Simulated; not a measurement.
## One elementary step

Start structure (GaNH₃ClO, closed shell), relaxed at PBE0-D4/def2-TZVP:

```
7
angstrom
Ga -0.2079 0.0087 0.3438
O -0.1218 -1.7185 0.7367
N 0.4523 0.6318 -1.2061
H 1.0577 0.0722 -1.7820
Cl -1.1961 1.3257 1.7093
H -0.5454 -1.9374 1.5694
H 0.5612 1.6174 -1.3711
```

The step: GaNH₃ClO ([NH2][Ga]([OH])[Cl]) → GaNHCl ([NH][Ga][Cl]) + H₂O (still joined by a long Ga–O bond); bonds formed: O2–H4; bonds broken: N3–H4; bonds weakened to dative contacts: Ga1–O2. Program: an electronic-structure code. Basis: def2-TZVPP and def2-QZVPP. Cores are frozen in the correlated methods. Filled d shells of the heavier atoms are correlated. The def2 sets are not built for correlating such inner shells, so the correlated values are less sure here. Extrapolation: Hartree–Fock as exp(−7.88 √X), correlation as X^−2.97. Energies below are by CCSD(T) at an estimated basis limit (MP2 extrapolated from triple and quadruple zeta, plus CCSD(T) − MP2 in triple zeta).

Question: What are the electronic barrier and the energy of the step, from the start structure to the end structure? (An estimate is asked for; the value comes from the calculation.)

Answer: The calculation gives: Barrier 248.3 kJ/mol; step energy 231.4 kJ/mol (uphill); reverse barrier, their difference, 16.9 kJ/mol. Barrier and step energy count from the start structure, the reverse barrier from the end structure.

The saddle point: One imaginary mode of 830i cm⁻¹.
| pair | start (Å) | saddle (Å) | end (Å) |
| --- | --- | --- | --- |
| O2–H4 | 3.31 | 1.12 | 0.99 |
| Ga1–O2 | 1.77 | 2.02 | 2.11 |
| N3–H4 | 1.01 | 1.46 | 1.95 |

Zero-point energy (harmonic, PBE0-D4): ZPE is 105.9 kJ/mol at the start and 95.9 kJ/mol at the saddle, so the barrier goes from 248.3 to 238.4 kJ/mol.

First-order rate constant out of the start structure at 698 K by transition-state theory, with harmonic vibrational free energies alone and no tunnelling: ΔA‡ = 247.9 kJ/mol, so k = (kB T/h) exp(−ΔA‡/kB T) ≈ 10^-5 s⁻¹ (an order of magnitude at best: rotation, the number of equivalent paths and anharmonicity are left out).

No T1 diagnostic of these runs exceeds 0.018.

Labels in which every atom is bracketed show which atoms are joined, not bond orders.

For scale, one of the runs: CCSD(T)/def2-TZVPP, 194 basis functions, launched by `dft run in.yaml --threads 4 --pin off --events-out ev --progress --plain --max-ram 9574MiB`. The run took 100 s on 4 CPU threads of an Intel Xeon (shared host), with 2.2 GiB of host memory at its peak.
